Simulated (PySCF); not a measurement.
B(H)2(Me)(HOMe) (C₂H₉BO), SMILES BC.CO (of its parts, which are bonded in the computed structure), neutral, multiplicity 1. Atoms are numbered in the order given.

```xyz
13

B      0.9970    -0.4817     0.2754
H      1.0178    -1.4514    -0.4827
H      2.0906     0.0652     0.4228
C      0.1253    -0.6446     1.6161
H     -0.0057     0.2994     2.1938
H      0.6748    -1.3327     2.2952
H     -0.8806    -1.0982     1.4769
C     -1.0823     0.3550    -1.1972
O      0.2327     0.6737    -0.7022
H     -1.8012     0.1973    -0.3683
H     -0.9715    -0.5854    -1.7655
H     -1.4278     1.1649    -1.8688
H      0.1992     1.4975    -0.1763
```

Geometry optimised at PBE-D3(BJ)/def2-SVP. The structure was generated by enumeration; whether it is a known compound was not checked.

Computed with PBE/def2-TZVP in PySCF.

ESP charges are fitted to the potential on shells at 1.4 to 2.0 van der Waals radii. Atomic charges (e):

```tsv
atom	ESP fit	Mulliken	IAO	meta-Löwdin	Löwdin
B1	0.33	-0.16	-0.13	-0.17	-0.73
H2	-0.16	-0.05	-0.02	-0.02	0.05
H3	-0.20	-0.03	-0.02	-0.02	0.05
C4	-0.57	-0.43	-0.57	-0.45	-0.35
H5	0.09	0.09	0.12	0.09	0.12
H6	0.14	0.13	0.16	0.13	0.15
H7	0.10	0.10	0.12	0.09	0.12
C8	-0.23	-0.22	-0.23	-0.14	-0.31
O9	-0.36	-0.20	-0.30	-0.28	0.29
H10	0.12	0.14	0.15	0.13	0.12
H11	0.18	0.15	0.18	0.15	0.13
H12	0.13	0.14	0.16	0.13	0.12
H13	0.43	0.33	0.38	0.37	0.23
```

Give the Mayer and Wiberg (Löwdin basis) orders of the bonds. (The exact figures need the calculation; the answer reports its results.)


| bond | Mayer | Wiberg |
|---|---|---|
| B1–H2 | 0.99 | 0.89 |
| B1–H3 | 0.99 | 0.90 |
| B1–C4 | 1.02 | 1.36 |
| C4–H5 | 0.95 | 0.88 |
| C4–H6 | 0.95 | 0.86 |
| C4–H7 | 0.96 | 0.89 |
| B1–O9 | 0.52 | 0.95 |
| C8–O9 | 0.93 | 1.40 |
| C8–H10 | 0.95 | 0.93 |
| C8–H11 | 0.96 | 0.92 |
| C8–H12 | 0.96 | 0.94 |
| O9–H13 | 0.87 | 0.92 |
